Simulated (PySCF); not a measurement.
CH$_{3}$Mg (SMILES [CH3][Mg+]), charge +1, singlet, geometry from GFN2-xTB (such geometries of metal compounds can be far from the true shape); R2SCAN/pcseg-1 (PySCF).

This input is right and runs as meant.

The PySCF input:
```python
from pyscf import gto, scf, dft

mol = gto.M(
    atom='''
Mg   -0.66340694   -0.39668681   -0.52537335
C     0.81021333    0.48447027    0.64163406
H     1.31116875   -0.33067603    1.18338454
H     0.29824984    1.18120060    1.32087899
H     1.49018477    1.00289557   -0.04958766
''',
    basis='pcseg-1',
    charge=1,
    verbose=4,
)

mf = dft.RKS(mol)
mf.xc = 'r2scan'
mf.kernel()
```

It converges to -239.61883 Eh.

Edit:
```diff
 mf.xc = 'r2scan'
+mf.max_cycle = 3
 mf.kernel()
```

**Question.** What happens when this is run?

**Answer.** max_cycle is too small for the SCF. The run doesn't converge: `SCF not converged.`.

Edit:
```diff
 mf.xc = 'r2scan'
+mf.grids.level = 0
 mf.kernel()
```

**Question.** Predict the outcome of the edited job.

**Answer.** grids.level = 0 is too coarse. The run ends without an error, but with the wrong result: -239.60912 Eh against -239.61883 Eh for the correct input (6.09 kcal/mol). Signs: electrons on the grid 19.997 in place of 20.000.

Edit:
```diff
     atom='''
-Mg   -0.66340694   -0.39668681   -0.52537335
+Mg   -0.66340694   -0.39668681
```

**Question.** Predict the outcome of the edited job.

**Answer.** The z coordinate of atom 1 was lost. The program stops before any SCF cycle: `ValueError: Zmatrix format error at L1 C     0.81021333    0.48447027    0.64163406`.

Edit:
```diff
     charge=1,
+    spin=1,
 )
```

**Question.** Predict the outcome of the edited job.

**Answer.** spin was given the multiplicity 2S+1, but PySCF reads 2S. The program stops before any SCF cycle: `RuntimeError: Electron number 20 and spin 1 are not consistent`.
